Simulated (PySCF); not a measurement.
## NMR problem set

[PySCF 2.14.0 with density-fitted response routines: coordinates at the GFN2-xTB level; PBE0/pcSseg-1 with gauge-including orbitals; B3LYP/pcJ-1 coupling constants; isolated molecule; rapidly exchanging positions averaged; no relativistic terms; single conformer]

Scale: TMS for 1H and 13C (reference shieldings calculated alike). Multiplet labels drop J under 1 Hz and among equivalent protons, and merge close values. Unscaled 3J(H,H) run several per cent high. Where no couplings were computed, multiplicities follow the n + 1 count of equivalent neighbours, and m marks all less simple cases (inequivalent or close neighbours, rings, F or P nearby). One-bond C–F couplings are unscaled and too large by tens of Hz. Shifts are as computed. Against solution values, carbons near 30 ppm lie about +3 ppm off and those near 130 ppm about +5 ppm. Of 1211 compounds with measured shifts, 218 miss one by over three times the rms of a fit or turn the order of signals round; such compounds aren't used in these exercises. OH and NH positions are gas-phase values without hydrogen bonding to other molecules.

Problem. C₃H₅F. 1H NMR (500 MHz, computed): δ 4.59 (dtt, J = 70.1, 6.8, 2.6 Hz, 1H), 0.90 (m, 2H), 0.46 (m, 2H). 13C{1H} NMR (computed): δ 71.1 (CH, d, J = 282.3 Hz), 6.8 (CH2, d, J = 8.5 Hz). Identify the compound.

Solution. `C1(F)CC1`. The formula gives 1 degree of unsaturation (1 ring in the answer). 2 carbon signals for 3 carbons: some carbons are equivalent by symmetry or fast rotation. Carbon types of the structure: 1 × CH, 2 × CH2, which accounts for all hydrogens. δC 71.1, 6.8: three-membered-ring carbon. δH 4.59, 0.90, 0.46: hydrogen on a three-membered-ring carbon.

Problem. C₅H₇NO₂. 1H NMR (400 MHz, computed): δ 5.26 (m, 1H), 5.05 (m, 1H), 3.93 (br s, 1H), 2.81 (s, 3H), 2.56 (br s, 1H). 13C{1H} NMR (computed): δ 157.7 (C), 153.7 (C), 86.2 (CH), 85.5 (CH), 32.6 (CH3). Identify the compound.

Solution. `InChI=1S/C5H7NO2/c1-6-4-2-3-5(7)8-4/h2-3,6-7H,1H3`. Rings plus π bonds: 3 (1 ring in the answer). 5 carbon signals for 5 carbons: no two carbons are equivalent. Carbon types of the structure: 2 × C, 2 × CH, 1 × CH3, leaving 2 H on heteroatoms. δC 157.7: aromatic carbon bearing oxygen; σ withdrawal by the attached heteroatom moves it downfield of the ring CH carbons. δC 153.7: aromatic carbon bearing nitrogen; an ipso carbon deshielded by its heteroatom. δC 86.2, 85.5: aromatic CH; it is ortho or para to a lone-pair donor and shielded by resonance. δH 5.26, 5.05: hydrogen on an aromatic CH; π donation from the O or N substituent shields it against benzene.

The shifts were computed for this structure.

Wall-clock times: B3LYP/pcJ-1 indirect spin-spin coupling (9 atoms), 18 s; PBE0/pcSseg-1 NMR shielding (2 runs, 9 to 15 atoms), 6.7 to 35 s each. They ran on one thread (processor not recorded). The times give a sense of scale, and aren't a controlled comparison.
